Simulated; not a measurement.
Start from `[CH3][In]([OH])[OH]` and change one atom or group to get `C[CH2][In]([OH])[OH]`.

PBE0-D4/def2-TZVP geometries, multiplicity 1. Each molecule was computed in one conformer, which needn't be the lowest.

Elements past krypton have def2 core potentials.

```csv
property,`[CH3][In]([OH])[OH]`
LUMO energy (PBE0/def2-TZVPP) / eV,-0.95
HOMO energy (B3LYP/def2-TZVPP) / eV,-7.78
HOMO energy (PBE0/def2-TZVPP) / eV,-8.04
size of the dipole moment (B3LYP/def2-TZVPP) / D,3.03
LUMO energy (PBE/def2-TZVPP) / eV,-1.83
LUMO energy (B3LYP/def2-TZVPP) / eV,-1.30
```

**Question.** What does the change do to each property? (Estimate.)

**Answer.** The calculation gave: 
| property | `C[CH2][In]([OH])[OH]` | shift |
| --- | --- | --- |
| LUMO energy (PBE0/def2-TZVPP) / eV | -0.98 | -0.03 |
| HOMO energy (B3LYP/def2-TZVPP) / eV | -7.76 | 0.02 |
| HOMO energy (PBE0/def2-TZVPP) / eV | -8.03 | 0.01 |
| size of the dipole moment (B3LYP/def2-TZVPP) / D | 0.92 | -2.11 |
| LUMO energy (PBE/def2-TZVPP) / eV | -1.84 | -0.01 |
| LUMO energy (B3LYP/def2-TZVPP) / eV | -1.31 | -0.01 |

Dipoles are sizes alone; their direction can turn.

B3LYP here is the variant with VWN-RPA as its local correlation; programs differ in this.

Positive LUMOs are unbound, so they and the gaps depend on the basis.

Wall-clock times of runs on species here (9 to 12 atoms): PBE0-D4/def2-TZVPP single point (2 runs), 2.3 to 3.8 s each; PBE0-D4/def2-TZVP relaxation (2 runs), 33 to 68 s each; PBE0-D4/def2-TZVP vibrational analysis (2 runs), 1.9 to 3.6 min each. They ran on 4 threads of Arm Neoverse V1 (where recorded). Some hosts were shared, so the times are rough. The program was a development build.
